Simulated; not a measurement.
The numbers below are computed, except where a source is named.
Pm2+, 59 electrons, occupied as [Xe] 4f5.

Code: a radial shooting solver on a logarithmic mesh with Libxc functionals. Model: scalar-relativistic Kohn-Sham, MS2 meta-GGA, spin-polarised, spherical densities, finite nucleus; open shells are filled with parallel spins first (spin-orbit coupling, left out, can overturn this in heavy ions); meta-GGA in the generalised Kohn-Sham scheme; Fermi nuclear charge, rms radius 4.962 fm.

Energy parts (eV):
part                      energy
total                 -272637.56
kinetic                290781.89
electron-nucleus      -662165.70
Hartree                104950.22
exchange-correlation    -6203.97

Orbitals (lengths in bohr, moments of r in powers of bohr):
\begin{tabular}{lrrr}
orbital & occ. & eigenvalue (eV) & <r^2> \\ \hline
1s up & 1 & -45070.78 & 0.0007312 \\
1s down & 1 & -45070.78 & 0.0007312 \\
2s up & 1 & -7345.980 & 0.01154 \\
2s down & 1 & -7345.942 & 0.01154 \\
2p up & 3 & -6555.918 & 0.009261 \\
2p down & 3 & -6555.887 & 0.009261 \\
3s up & 1 & -1617.393 & 0.07730 \\
3s down & 1 & -1616.401 & 0.07718 \\
3p up & 3 & -1368.099 & 0.07753 \\
3p down & 3 & -1366.922 & 0.07739 \\
3d up & 5 & -1027.971 & 0.06577 \\
3d down & 5 & -1026.826 & 0.06562 \\
4s up & 1 & -335.0581 & 0.3960 \\
4s down & 1 & -331.9470 & 0.3956 \\
4p up & 3 & -253.1887 & 0.4476 \\
4p down & 3 & -249.7662 & 0.4469 \\
4d up & 5 & -137.8204 & 0.5499 \\
4d down & 5 & -133.7852 & 0.5504 \\
4f up & 5 & -16.2008 & 1.390 \\
4f down & 0 & -11.9966 & 1.675 \\
5s up & 1 & -55.9990 & 2.309 \\
5s down & 1 & -54.1987 & 2.412 \\
5p up & 3 & -36.4911 & 3.150 \\
5p down & 3 & -35.1367 & 3.255 \\
\end{tabular}

The highest occupied level is 4f up at -16.201 eV. Summed over all electrons, <r^2> = 41.22 bohr^2, which gives a Langevin (diamagnetic) susceptibility term of -32.6 x 10^-6 cm^3/mol. The electron density at the nucleus is 5.136e+05 e/bohr^3 (large components only). Spin moment in Bohr magnetons: 5. For comparison, the ionisation energy in NIST's Atomic Spectra Database is 22.4 eV (semi-empirical). In exact Kohn-Sham theory the highest level is minus the ionisation energy, but local and semilocal functionals leave it too shallow, through self-interaction and a potential that decays too fast; potentials with the right tail come closer. The spin density at the nucleus is 7.86 e/bohr^3 (1s 0.04, 2s -0.44, 3s -11.06, 4s 2.59, 5s 16.73).

Time and hardware: the run behind this took 0.16 s (wall time) on one thread (processor not recorded).
